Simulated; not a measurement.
Reactions of CH$_{3}$FSeZn, SMILES `[F][Zn][CH2][SeH]`.

Calculated with an electronic-structure code (gas phase, PBE0-D4/def2-TZVP geometries, no zero-point term in ΔE). CCSD(T)/CBS adds triple-zeta CCSD(T) − MP2 to the extrapolated MP2 energy (def2 sets, frozen cores). This one scheme is used for every species. DFT in def2-TZVPP. B3LYP here is the variant with VWN-RPA as its local correlation; programs differ in this. def2 core potentials past Kr. For Ge, In, Se, Sn outer-core shells are correlated without core-valence functions, which leaves a few kJ/mol of doubt a bond. Scalar relativity is left out up to krypton. One conformer a species, not always the lowest.

```csv
reaction,r2SCAN-D4 (eV),ωB97X-V (eV),B2PLYP (eV),B3LYP-D4 (eV),CCSD(T)/CBS(def2) (eV)
`[F][Zn][CH2][SeH]` + `CCS` → `C[CH](S)[Zn][F]` + `C[SeH]`,0.13,0.18,0.16,0.13,0.17
`[F][Zn][CH2][SeH]` + `CCS` → `[F][Zn][CH2]S` + `CC[SeH]`,0.04,0.07,0.06,0.04,0.07
`[F][Zn][CH2][SeH]` + `C#CF` → `FC#C[SeH]` + `[CH3][Zn][F]`,-0.16,-0.12,-0.14,-0.14,-0.06
`[F][Zn][CH2][SeH]` + `CBC` → `CB(C)[SeH]` + `[CH3][Zn][F]`,-1.55,-1.45,-1.47,-1.47,-1.50
`[F][Zn][CH2][SeH]` + `[InH3]` → `[SeH][InH2]` + `[CH3][Zn][F]`,-1.93,-1.82,-1.90,-1.88,-1.91
`[F][Zn][CH2][SeH]` + `SB(Cl)Cl` → `ClB(Cl)[SeH]` + `[F][Zn][CH2]S`,0.18,0.20,0.20,0.19,0.18
`[F][Zn][CH2][SeH]` + `NCBCl` → `[F][Zn][CH2]BCl` + `NC[SeH]`,-0.45,-0.40,-0.44,-0.43,-0.43
`[F][Zn][CH2][SeH]` + `C[O][SnH]([CH3])[OH]` → `C[O][SnH]([CH3])[SeH]` + `O[CH2][Zn][F]`,0.02,0.10,0.11,0.00,0.13
`[F][Zn][CH2][SeH]` + `C[B](F)[GeH3]` → `C[B]([GeH3])[SeH]` + `F[CH2][Zn][F]`,1.14,1.20,1.23,1.16,1.20
`[F][Zn][CH2][SeH]` + `COC(C)(C)C` → `CC(C)(C)[O][Zn][F]` + `CC[SeH]`,-0.92,-0.88,-0.92,-0.88,-0.96
```

Largest T1 diagnostic: 0.016, for `F[CH2][Zn][F]`.

Wall times of runs on species here (4 to 18 atoms): PBE0-D4/def2-TZVPP single point (26 runs), 0.75 to 47 s each on 2 to 4 threads, plus one NVIDIA H100 GPU for 4 of the runs; PBE0-D4/def2-TZVP vibrational analysis (20 runs), 15 s to 4.9 min each on 2 to 4 threads, plus one NVIDIA H100 GPU for one of the runs. They ran on various AMD EPYC, Arm Neoverse and Intel Xeon processors (where recorded). Some hosts and some GPUs were shared, so the times are rough. The program was a development build.
